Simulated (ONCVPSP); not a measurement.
# Pseudopotential generation for lithium: ONCV, PBE, scalar-relativistic.

Input for ONCVPSP 4.0.1:

```
# ATOM AND REFERENCE CONFIGURATION
# atsym  z   nc   nv     iexc    psfile
  Li 3.00    1    1        4      upf
#
#   n    l    f
    1    0    2.00
    2    0    0.50
#
# PSEUDOPOTENTIAL AND OPTIMIZATION
# lmax
    2
#
#   l,   rc,      ep,       ncon, nbas, qcut
    0    2.85    0.00    5    8    1.90
    1    2.15    0.08    4    9    3.80
    2    2.30    0.06    4    7    4.60
#
# LOCAL POTENTIAL
# lloc, lpopt,  rc(5),   dvloc0
    4    5    1.75    3.00
#
# VANDERBILT-KLEINMAN-BYLANDER PROJECTORs
# l, nproj, debl
    0    2    1.20
    1    3    2.40
    2    3    2.20
#
# MODEL CORE CHARGE
# icmod, fcfact, rcfact
    3    4.00    1.75
#
# LOG DERIVATIVE ANALYSIS
# epsh1, epsh2, depsh
   -2.00    5.00    0.02
#
# OUTPUT GRID
# rlmax, drl
    6.00    0.01
#
# TEST CONFIGURATIONS
# ncnf
    2
# nvcnf
#   n    l    f
    1
    2    0    1.00
#
    2
    2    0    0.00
    2    1    1.00
#
```

Command:

```bash
oncvpsp.x < Li.dat > Li.out
```

The program printed (shortened: citation, most of the input echo, consistency checks and plot data are left out):

```
ONCVPSP  (Optimized Norm-Conservinng Vanderbilt PSeudopotential)
scalar-relativistic version 4.0.1

#   n    l    f        energy (Ha)
    1    0    2.00    -2.0491001E+00
    2    0    0.50    -1.9634943E-01

Reference configufation results
  iterations    26
  all-electron total energy (Ha)   -7.37691231D+00

Begin loop to  construct optimized pseudo wave functions
and semi-local pseudopoentials for all angular momenta

   Wellstate for l =  0  n =  4
     eigenvalue =   1.0037
     asymptotic potential =   1.5037
     half-point radius =  5.6370

Calculating optimized projector #   1

 for l=   0

    Fraction of norm inside rc  0.358295
    Optimizing pswf for qcut=   1.91 a_B^-1,  ecut=   1.82 Ha
    Residual kinetic energy error=  1.86D-03 Ha

    Energy error per electron        Cutoff
         Ha          eV             Ha
         0.01000     0.27211        0.41
         0.00100     0.02721        2.33
         0.00010     0.00272       13.79
         0.00001     0.00027       18.64

Calculating optimized projector #   2

 for l=   0

    Fraction of norm inside rc  0.186623
    Optimizing pswf for qcut=   1.91 a_B^-1,  ecut=   1.82 Ha
    Residual kinetic energy error=  5.67D-02 Ha

    Energy error per electron        Cutoff
         Ha          eV             Ha
         0.01000     0.27211        3.04
         0.00100     0.02721        8.43
         0.00010     0.00272       19.57
         0.00001     0.00027       24.16

   Wellstate for l =  1  n =  3
     eigenvalue =   0.0800
     asymptotic potential =   0.5800
     half-point radius = 11.5875

   Wellstate for l =  1  n =  4
     eigenvalue =   2.4800
     asymptotic potential =   2.9800
     half-point radius =  3.4660

   Wellstate for l =  1  n =  6
     eigenvalue =   4.8800
     asymptotic potential =   5.3800
     half-point radius =  4.0590

Calculating optimized projector #   1

 for l=   1

    Fraction of norm inside rc  0.140541
    Optimizing pswf for qcut=   3.81 a_B^-1,  ecut=   7.25 Ha
    Residual kinetic energy error=  8.26D-05 Ha

    Energy error per electron        Cutoff
         Ha          eV             Ha
         0.01000     0.27211        2.27
         0.00100     0.02721        4.85
         0.00010     0.00272        7.19
         0.00001     0.00027       31.47

Calculating optimized projector #   2

 for l=   1

    Fraction of norm inside rc  0.234385
    Optimizing pswf for qcut=   3.81 a_B^-1,  ecut=   7.25 Ha
    Residual kinetic energy error=  1.01D-02 Ha

    Energy error per electron        Cutoff
         Ha          eV             Ha
         0.01000     0.27211        7.45
         0.00100     0.02721       24.84
         0.00010     0.00272       69.50
         0.00001     0.00027       78.85

Calculating optimized projector #   3

 for l=   1

    Fraction of norm inside rc  0.127603
    Optimizing pswf for qcut=   3.81 a_B^-1,  ecut=   7.25 Ha
    Residual kinetic energy error=  1.97D-01 Ha

    Energy error per electron        Cutoff
         Ha          eV             Ha
         0.01000     0.27211        9.82
         0.00100     0.02721       18.55
         0.00010     0.00272       37.85
         0.00001     0.00027       88.42

   Wellstate for l =  2  n =  3
     eigenvalue =   0.0600
     asymptotic potential =   0.5600
     half-point radius =  9.9293

   Wellstate for l =  2  n =  5
     eigenvalue =   2.2600
     asymptotic potential =   2.7600
     half-point radius =  4.4437

   Wellstate for l =  2  n =  6
     eigenvalue =   4.4600
     asymptotic potential =   4.9600
     half-point radius =  3.9938

Calculating optimized projector #   1

 for l=   2

    Fraction of norm inside rc  0.018765
    Optimizing pswf for qcut=   4.60 a_B^-1,  ecut=  10.59 Ha
    Residual kinetic energy error=  2.76D-07 Ha

    Energy error per electron        Cutoff
         Ha          eV             Ha
         0.01000     0.27211        0.64
         0.00100     0.02721        1.29
         0.00010     0.00272        3.25
         0.00001     0.00027        6.76

Calculating optimized projector #   2

 for l=   2

    Fraction of norm inside rc  0.191459
    Optimizing pswf for qcut=   4.60 a_B^-1,  ecut=  10.59 Ha
    Residual kinetic energy error=  3.39D-04 Ha

    Energy error per electron        Cutoff
         Ha          eV             Ha
         0.01000     0.27211        5.12
         0.00100     0.02721        9.07
         0.00010     0.00272       12.23
         0.00001     0.00027       37.15

Calculating optimized projector #   3

 for l=   2

    Fraction of norm inside rc  0.170788
    Optimizing pswf for qcut=   4.60 a_B^-1,  ecut=  10.59 Ha
    Residual kinetic energy error=  2.52D-03 Ha

    Energy error per electron        Cutoff
         Ha          eV             Ha
         0.01000     0.27211        8.08
         0.00100     0.02721       13.49
         0.00010     0.00272       21.72
         0.00001     0.00027       36.71

Construct Vanderbilt / Kleinmman-Bylander projectors

B matrix Hermiticity error, ll=   0
   1   2   -1.4319E-05

  Orthonormal projector coefficients -2.8438E+00  1.0542E+00

B matrix Hermiticity error, ll=   1
   1   2    1.0338E-05
   1   3   -2.6079E-05
   2   3   -7.3292E-05

  Orthonormal projector coefficients -4.3580E+00 -2.9390E+00 -8.9856E-01

B matrix Hermiticity error, ll=   2
   1   2   -8.6976E-06
   1   3   -4.2461E-06
   2   3    4.1663E-05

  Orthonormal projector coefficients -4.6451E+00 -2.3673E+00 -4.3510E-01

Model core correction analysis
  based on d2Exc/dn_idn_j

d2excae - all-electron derivatives

   -8.359628D-02

d2excps - pseudofunction derivatives with no core correction

   -9.652371D-02

rms 2nd derivative error    1.292744E-02

rmatch, rhocmatch    1.7078    0.0260

Teter function model core charge with specified parameters

d2excps - pseudofunction derivatives with core correction

   -8.492082D-02

rms 2nd derivative error    1.324543E-03

Pseudoatom total energy   -0.119889

Diagnostic tests using Vanderbilt-Kleinman-Bylander pseudopotentials
  1 or more projectors used as specified by nproj input data

   l    rcore       rmatch      e in        delta e   norm test  slope test

   0   2.8567531   2.9434903  -0.1963494  -0.0000002   1.0000034   1.0000492
   0   2.8567531   2.9434903   1.0036506   0.0000043   1.0000376   1.0000376

   1   2.1565901   2.2220689   0.0800000   0.0000006   1.0000228   1.0000228
   1   2.1565901   2.2220689   2.4800000   0.0000264   1.0000592   1.0000592
   1   2.1565901   2.2220689   4.8800000   0.0000015   1.0001951   1.0001951

   2   2.3032729   2.3732052   0.0600000  -0.0000056   1.0000205   1.0000205
   2   2.3032729   2.3732052   2.2600000  -0.0000077   1.0000674   1.0000674
   2   2.3032729   2.3732052   4.4600000   0.0000338   1.0002394   1.0002394

 Testing for bound ghosts
   n   l    E NL Schr. Eq   E Basis Diag.   E Cutoff

   1   0       -0.196350       -0.193522     31.93

   2   1       -0.122905       -0.090870    107.22

   3   2       -0.024996        0.114534     64.22

 Testing for highly-localized positive-energy ghosts
       l    <radius>/rc     E Basis Diag.   E Cutoff

Test configuration 0

   n   l     f        eae           eps        diff
   1   0  2.0000   -2.04910014
   2   0  0.5000   -0.19634943   -0.19634961   -1.81D-07

    Total energies and differences
      AE_ref= -7.37691231D+00  AE_tst= -7.37691231D+00  dif=  0.00D+00
      PS_ref= -1.19889258D-01  PS_tst= -1.19889258D-01  dif= -1.94D-16
      PSP excitation error=  1.94D-16

Test configuration 1

   n   l     f        eae           eps        diff
   1   0  2.0000   -1.90562444
   2   0  1.0000   -0.10562447   -0.10568254   -5.81D-05

    Total energies and differences
      AE_ref= -7.37691231D+00  AE_tst= -7.45219754D+00  dif= -7.53D-02
      PS_ref= -1.19889258D-01  PS_tst= -1.95186737D-01  dif= -7.53D-02
      PSP excitation error=  1.22D-05

Test configuration 2

   n   l     f        eae           eps        diff
   1   0  2.0000   -1.96094573
   2   1  1.0000   -0.05746040   -0.05750553   -4.51D-05

    Total energies and differences
      AE_ref= -7.37691231D+00  AE_tst= -7.38652277D+00  dif= -9.61D-03
      PS_ref= -1.19889258D-01  PS_tst= -1.29513372D-01  dif= -9.62D-03
      PSP excitation error=  1.36D-05
```

The run took about 4.2 s on one core of a shared server CPU.
